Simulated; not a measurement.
Species: Lv. Configuration: [Rn] 5f14 6d10 7s2 7p4 (a chosen configuration; the ground configuration is not known). Calculated with a radial shooting solver on a logarithmic mesh with Libxc functionals: scalar-relativistic Kohn-Sham, PBE, spin-polarised, spherical densities, finite nucleus; open shells are filled with parallel spins first (spin-orbit coupling, left out, can overturn this in heavy ions); Fermi nuclear charge, rms radius 6.12 fm (estimated from 0.836 A^(1/3) + 0.57 fm).

Unscreened Slater integrals over Kohn-Sham orbitals (hartree). They are taken over the spin-up orbitals.

| integral | value |
|---|---|
| F0(7p,7p) | 0.29947 |
| F2(7p,7p) | 0.16143 |
| F0(7p,7s) | 0.35013 |
| G1(7p,7s) | 0.16376 |
| F0(7p,6d) | 0.36968 |
| F2(7p,6d) | 0.12209 |
| G1(7p,6d) | 0.050136 |
| G3(7p,6d) | 0.040811 |
| F0(7s,7s) | 0.45829 |
| F0(7s,6d) | 0.51842 |
| G2(7s,6d) | 0.17187 |
| F0(6d,6d) | 0.63984 |
| F2(6d,6d) | 0.34364 |
| F4(6d,6d) | 0.23273 |

Derived for the open shells (J is the average intra-shell exchange parameter used in DFT+U). 7p: J = F2/5 = 0.03229 hartree.

The calculation behind this took 0.51 s of wall time on one thread (processor not recorded).
